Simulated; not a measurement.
The numbers below are computed, except where a source is named.
The chromium ion Cr4+, 20 electrons, occupied as [Ar] 3d2.

Level of theory: scalar-relativistic Kohn-Sham, LDA (Slater exchange, Perdew-Wang correlation), spin-polarised, spherical densities, finite nucleus; open shells are filled with parallel spins first; Fermi nuclear charge, rms radius 3.6452 fm (a radial shooting solver on a logarithmic mesh with Libxc functionals).

Energy parts (Ry):
part                       energy
total                 -2089.46187
kinetic                2109.87241
electron-nucleus      -4901.29190
Hartree                 791.54044
exchange-correlation    -89.58283

Orbitals (lengths in bohr, moments of r in powers of bohr; <r^-3> diverges for s and p1/2; r(max) is where P^2 peaks):
1s up: occ. 1; eigenvalue (Ry) -435.6931; r(max) 0.04169
1s down: occ. 1; eigenvalue (Ry) -435.6930; r(max) 0.04169
2s up: occ. 1; eigenvalue (Ry) -53.58100; r(max) 0.2441
2s down: occ. 1; eigenvalue (Ry) -53.49802; r(max) 0.2440
2p up: occ. 3; eigenvalue (Ry) -45.83067; r(max) 0.1978; <r^-3> 360.5
2p down: occ. 3; eigenvalue (Ry) -45.76621; r(max) 0.1977; <r^-3> 361.3
3s up: occ. 1; eigenvalue (Ry) -9.80806; r(max) 0.7680
3s down: occ. 1; eigenvalue (Ry) -9.62659; r(max) 0.7687
3p up: occ. 3; eigenvalue (Ry) -7.67829; r(max) 0.7818; <r^-3> 47.85
3p down: occ. 3; eigenvalue (Ry) -7.50111; r(max) 0.7830; <r^-3> 47.37
3d up: occ. 2; eigenvalue (Ry) -4.35789; r(max) 0.7579; <r^-3> 4.564
3d down: occ. 0; eigenvalue (Ry) -4.18616; r(max) 0.7625; <r^-3> 4.490

The highest occupied level is 3d up at -59.292 eV. For comparison, the ionisation energy in NIST's Atomic Spectra Database is 69.46 eV (semi-empirical). In exact Kohn-Sham theory the highest level is minus the ionisation energy, but local and semilocal functionals leave it too shallow, through self-interaction and a potential that decays too fast; potentials with the right tail come closer. The electron density at the nucleus is 1.144e+04 e/bohr^3 (large components only). The density falls to 0.001 e/bohr^3 at r = 2.53 bohr. Spin moment in Bohr magnetons: 2. Summed over all electrons, <r^2> = 10.90 bohr^2, which gives a Langevin (diamagnetic) susceptibility term of -8.63 x 10^-6 cm^3/mol. The spin density at the nucleus is -0.535 e/bohr^3 (1s -0.032, 2s -1.033, 3s 0.530).

The run behind this took 0.11 s of wall time on one thread (processor not recorded).
